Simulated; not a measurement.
Species: Lr XXIII. Configuration: [Hg] 5f1 (the NIST ground configuration).

Calculated with a radial shooting solver on a logarithmic mesh with Libxc functionals: non-relativistic Kohn-Sham, PBE, spin-polarised, spherical densities, point nucleus; open shells are filled with parallel spins first (spin-orbit coupling, left out, can overturn this in heavy ions); relativity is left out, which matters for an element this heavy.

Energy parts (eV):
part                       energy
total                  -908648.75
kinetic                 908511.70
electron-nucleus      -2112044.13
Hartree                 308537.44
exchange-correlation    -13653.76

Orbitals (lengths in bohr, moments of r in powers of bohr; <r^-3> diverges for s and p1/2):
orbital	occ.	eigenvalue (eV)	<r^-3>	<r>
1s down	1	-127550.5	-	0.01467
1s up	1	-127550.5	-	0.01467
2s up	1	-23077.65	-	0.06114
2s down	1	-23077.62	-	0.06114
2p up	3	-22428.24	40030	0.05149
2p down	3	-22428.22	40030	0.05149
3s up	1	-6431.477	-	0.1508
3s down	1	-6431.079	-	0.1508
3p up	3	-6106.420	9297	0.1426
3p down	3	-6106.052	9298	0.1426
3d up	5	-5499.016	1713	0.1230
3d down	5	-5498.742	1713	0.1230
4s up	1	-2100.267	-	0.3146
4s down	1	-2100.109	-	0.3146
4p up	3	-1944.033	2557	0.3121
4p down	3	-1943.867	2557	0.3121
4d up	5	-1651.386	440.5	0.3042
4d down	5	-1651.191	440.6	0.3042
4f up	7	-1242.674	121.3	0.2835
4f down	7	-1242.372	121.3	0.2835
5s up	1	-846.2736	-	0.6084
5s down	1	-845.1071	-	0.6083
5p up	3	-778.6632	745.3	0.6218
5p down	3	-777.4850	745.9	0.6217
5d up	5	-656.0229	118.3	0.6512
5d down	5	-654.8310	118.4	0.6511
5f up	1	-498.6425	27.38	0.7084
5f down	0	-497.4594	27.38	0.7085
6s up	1	-441.7834	-	1.073
6s down	1	-441.0974	-	1.074
6p up	0	-412.0076	268.3	1.110
6p down	0	-411.3752	267.4	1.112
7s up	0	-275.4340	-	1.673
7s down	0	-275.1664	-	1.675

The highest occupied level is 6s down at -441.10 eV. The configuration is held as typed, so some empty levels lie below it. The electron density at the nucleus is 7.922e+05 e/bohr^3. Virial ratio -V/T = 2.00015. Spin moment in Bohr magnetons: 1. Summed over all electrons, <r^2> = 14.94 bohr^2, which gives a Langevin (diamagnetic) susceptibility term of -11.8 x 10^-6 cm^3/mol.

The run behind this took 0.25 s on one thread (processor not recorded).
